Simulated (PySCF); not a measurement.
# Continuum solvent and chemical shifts

Structure with atom numbers: `[CH3:1][CH2:2][c:3]1[cH:4][cH:5][c:6]2[s:7][cH:8][n:9][c:10]2[cH:11]1`. Hydrogens are named by the atom that carries them.

GIAO PBE0/pcSseg-1 in PySCF on one PBE0-D3(BJ)/def2-SVP conformer, non-relativistic, equivalent nuclei averaged. Solvents enter as an IEF-PCM continuum (dichloromethane with ε = 8.9, dimethylsulfoxide with ε = 46.8) around the gas-phase geometry. Shifts are referred to TMS, CS2 computed in the same medium.

Gas phase, δ in ppm: C8 157.5, C10 156.8, C3 148.5, C6 138.4, C4 131.7, C11 130.2, C5 126.6, C2 33.5, C1 21.4, S7 231.1, H(C8) 8.45, H(C11) 8.21, H(C5) 8.02, H(C4) 7.43. Dipole moment 1.41 D.

(1) How does each δ change in the continuum?

(2) Which of the listed nuclei move most (in ppm), and what does the model miss? (N and O are left out, as their reference compounds move with the solvent too.)

Answers

(1) 
| atoms | environment | Δδ, dichloromethane | Δδ, dimethylsulfoxide |
| --- | --- | --- | --- |
| C8 | aromatic CH between two ring heteroatoms | +5.2 | +6.3 |
| C10 | ring-fusion aromatic carbon | +0.4 | +0.4 |
| C3 | substituted aromatic carbon | +2.5 | +2.9 |
| C6 | ring-fusion aromatic carbon | +0.3 | +0.5 |
| C4 | aromatic CH | +1.9 | +2.3 |
| C11 | aromatic CH | +0.1 | +0.1 |
| C5 | aromatic CH | +1.9 | +2.3 |
| C2 | sp3 CH2 on an aromatic ring | +0.1 | +0.2 |
| C1 | methyl carbon | +0.5 | +0.6 |
| S7 | aromatic ring sulfur | +0.5 | +1.3 |
| H(C8) | hydrogen on an aromatic CH between two ring heteroatoms | +0.31 | +0.37 |
| H(C11) | hydrogen on an aromatic CH | +0.09 | +0.09 |
| H(C5) | hydrogen on an aromatic CH | +0.26 | +0.32 |
| H(C4) | hydrogen on an aromatic CH | +0.25 | +0.31 |

Changes are relative to the gas phase. The dipole moment becomes 1.93 D in dichloromethane, 2.04 D in dimethylsulfoxide.

(2) C8 (aromatic CH between two ring heteroatoms, +6.3 ppm) in dimethylsulfoxide. A continuum only polarises the solute; specific hydrogen bonds, the anisotropy of aromatic solvents and changes of geometry or conformer are outside it.

Timing: 3 timed runs behind this (PBE0/pcSseg-1 NMR shielding; inputs of 20 atoms) took 37 to 82 s of wall time each, on 1 to 2 threads of AMD EPYC 9R45 (where recorded). Some hosts were shared with other jobs.
